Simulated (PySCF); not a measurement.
Finite-field polarisability of Rb⁻ (rubidium, charge -1)

[Kr] 5s2, closed-shell 1S. All numbers are calculated (PySCF 2.14, scalar relativity through the core potential, in def2-QZVPPD with the def2 core potential (28 electrons) (7s5p4d3f, 63 functions)). Frozen: nothing. Energy changes in a uniform field (μhartree):

```
axis   F (au)        HF       MP2      CCSD   CCSD(T)
   x  0.00039   -98.088   -76.923   -89.200   -89.127
   x  0.00078  -392.662  -308.031  -357.149  -356.942
```

Question: Derive α along x at CCSD(T) from the two fields.

Answer: With ΔE = −αF²/2 − γF⁴/24, α = −(16 ΔE(F) − ΔE(2F))/(6F²) = 1171 bohr³.

Question: And the mean polarisability at each level?

Answer: HF 1289, MP2 1011, CCSD 1173, CCSD(T) 1171 bohr³.

The polarisability of an anion needs two sets of diffuse s and p functions; this basis lacks them, so these values show the method and not the converged property.
